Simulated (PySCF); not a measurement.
Isomers of C5H9NO.

All values: PBE0/pcSseg-1 (PySCF) at GFN2-xTB geometries, gas phase, one conformer each.

**Question.** Rank by the lowest Hirshfeld charge on any atom, lowest value first.
A. `[H]/[N:7]=[CH:6]/[CH:5]=[CH:4]/[CH2:3][O:2][CH3:1]` with C1–O2–C3–C4 -78°, O2–C3–C4–C5 -14°, C4–C5–C6–N7 -179°
B. `[CH2:1]=[CH:2][C:3](=[O:4])[N:5]([CH3:6])[CH3:7]` with C1–C2–C3–O4 28°, C2–C3–N5–C6 4°
C. `[CH3:1][N:2]1[CH2:3][CH2:4][CH2:5][C:6]1=[O:7]` with C1–N2–C3–C4 168°, N2–C3–C4–C5 25°, C3–C4–C5–C6 -24°, C4–C5–C6–O7 -166°
D. `CC(C)(C)N=C=O` (tert-butyl isocyanate)

**Answer.** C (-0.307 e), B (-0.289 e), A (-0.234 e), D (-0.217 e).

**Question.** Rank by the lowest IAO charge on any atom, highest value first.
A. `[O:1]=[C:2]1[CH2:3][CH2:4][CH2:5][CH2:6][NH:7]1` with O1–C2–C3–C4 161°, C2–C3–C4–C5 49°, C3–C4–C5–C6 -64°, C4–C5–C6–N7 51°
B. `[CH2:1]=[CH:2][C:3](=[O:4])[CH2:5][CH2:6][NH2:7]` with C1–C2–C3–O4 2°, C2–C3–C5–C6 -179°, C3–C5–C6–N7 180°, C5–C6–N7–H -60° and 60°
C. `[H]/[N:7]=[CH:6]/[CH:5]=[CH:4]/[CH2:3][O:2][CH3:1]` with C1–O2–C3–C4 -78°, O2–C3–C4–C5 -14°, C4–C5–C6–N7 -179°
D. `[CH3:1][C:2](=[O:3])[CH:4]1[CH2:5][NH:6][CH2:7]1` with C1–C2–C4–C5 -179°, C2–C4–C5–N6 -126°, C4–C5–N6–C7 12°, C5–N6–C7–C4 -12°, C2–C4–C7–N6 129°
E. `CC(C)(C)N=C=O` (tert-butyl isocyanate)

**Answer.** E (-0.421 e), C (-0.442 e), D (-0.479 e), A (-0.516 e), B (-0.571 e).

**Question.** Rank by HOMO–LUMO gap, lowest first.
A. `[CH3:1][N:2]([CH3:3])/[CH:4]=[CH:5]/[CH:6]=[O:7]` with C4–C5–C6–O7 0°
B. `[CH2:1]=[CH:2][C:3](=[O:4])[N:5]([CH3:6])[CH3:7]` with C1–C2–C3–O4 28°, C2–C3–N5–C6 4°
C. `[O:1]=[C:2]1[CH2:3][CH2:4][CH2:5][CH2:6][NH:7]1` with O1–C2–C3–C4 161°, C2–C3–C4–C5 49°, C3–C4–C5–C6 -64°, C4–C5–C6–N7 51°
D. `[CH2:1]=[CH:2][C@H:3]([CH3:4])[C:5]([NH2:6])=[O:7]` with C1–C2–C3–C4 -130°, C2–C3–C5–N6 -70°, C3–C5–N6–H 175° and 8°
E. `[CH2:1]=[CH:2][C:3](=[O:4])[CH2:5][CH2:6][NH2:7]` with C1–C2–C3–O4 2°, C2–C3–C5–C6 -179°, C3–C5–C6–N7 180°, C5–C6–N7–H -60° and 60°
F. `[CH3:1][N:2]1[CH2:3][CH2:4][CH2:5][C:6]1=[O:7]` with C1–N2–C3–C4 168°, N2–C3–C4–C5 25°, C3–C4–C5–C6 -24°, C4–C5–C6–O7 -166°

**Answer.** E (5.00 eV), A (5.38 eV), B (6.05 eV), D (6.95 eV), C (7.71 eV), F (7.93 eV).

All values together:

```tsv
SMILES	μ (D)	HOMO (eV)	LUMO (eV)	lowest IAO charge (e)	highest IAO charge (e)	lowest Hirshfeld charge (e)	highest Hirshfeld charge (e)
O=C1CCCCN1	4.27	-6.98	0.72	-0.516 (O)	+0.431 (C)	-0.317 (O)	+0.167 (C)
[H]/N=C/C=C/COC	2.94	-7.35	-1.05	-0.442 (N)	+0.250 (H)	-0.234 (N)	+0.111 (H)
CN1CCCC1=O	4.03	-6.89	1.04	-0.510 (O)	+0.419 (C)	-0.307 (O)	+0.164 (C)
C=CC(=O)CCN	3.79	-6.67	-1.66	-0.571 (N)	+0.373 (C)	-0.243 (N)	+0.160 (C)
C=C[C@H](C)C(N)=O	3.45	-7.15	-0.20	-0.510 (N)	+0.444 (C)	-0.286 (O)	+0.178 (C)
CC(=O)C1CNC1	2.08	-6.50	-0.43	-0.479 (C)	+0.393 (C)	-0.231 (O)	+0.172 (C)
C=CC(=O)N(C)C	3.79	-6.88	-0.83	-0.516 (O)	+0.406 (C)	-0.289 (O)	+0.160 (C)
CN(C)/C=C/C=O	5.93	-6.09	-0.71	-0.470 (O)	+0.231 (C)	-0.280 (O)	+0.081 (C)
CC(C)(C)N=C=O	3.30	-7.90	0.67	-0.421 (C)	+0.501 (C)	-0.217 (O)	+0.228 (C)
```

Conformers: `[O:1]=[C:2]1[CH2:3][CH2:4][CH2:5][CH2:6][NH:7]1` with O1–C2–C3–C4 161°, C2–C3–C4–C5 49°, C3–C4–C5–C6 -64°, C4–C5–C6–N7 51°; `[H]/[N:7]=[CH:6]/[CH:5]=[CH:4]/[CH2:3][O:2][CH3:1]` with C1–O2–C3–C4 -78°, O2–C3–C4–C5 -14°, C4–C5–C6–N7 -179°; `[CH3:1][N:2]1[CH2:3][CH2:4][CH2:5][C:6]1=[O:7]` with C1–N2–C3–C4 168°, N2–C3–C4–C5 25°, C3–C4–C5–C6 -24°, C4–C5–C6–O7 -166°; `[CH2:1]=[CH:2][C:3](=[O:4])[CH2:5][CH2:6][NH2:7]` with C1–C2–C3–O4 2°, C2–C3–C5–C6 -179°, C3–C5–C6–N7 180°, C5–C6–N7–H -60° and 60°; `[CH2:1]=[CH:2][C@H:3]([CH3:4])[C:5]([NH2:6])=[O:7]` with C1–C2–C3–C4 -130°, C2–C3–C5–N6 -70°, C3–C5–N6–H 175° and 8°; `[CH3:1][C:2](=[O:3])[CH:4]1[CH2:5][NH:6][CH2:7]1` with C1–C2–C4–C5 -179°, C2–C4–C5–N6 -126°, C4–C5–N6–C7 12°, C5–N6–C7–C4 -12°, C2–C4–C7–N6 129°; `[CH2:1]=[CH:2][C:3](=[O:4])[N:5]([CH3:6])[CH3:7]` with C1–C2–C3–O4 28°, C2–C3–N5–C6 4°; `[CH3:1][N:2]([CH3:3])/[CH:4]=[CH:5]/[CH:6]=[O:7]` with C4–C5–C6–O7 0°.

Timing: 8 timed runs behind this (PBE0/pcSseg-1 NMR shielding; inputs of 16 atoms) took 15 to 34 s of wall time each (median 21 s), on one thread of Arm Neoverse V2 (where recorded). Some hosts were shared with other jobs.
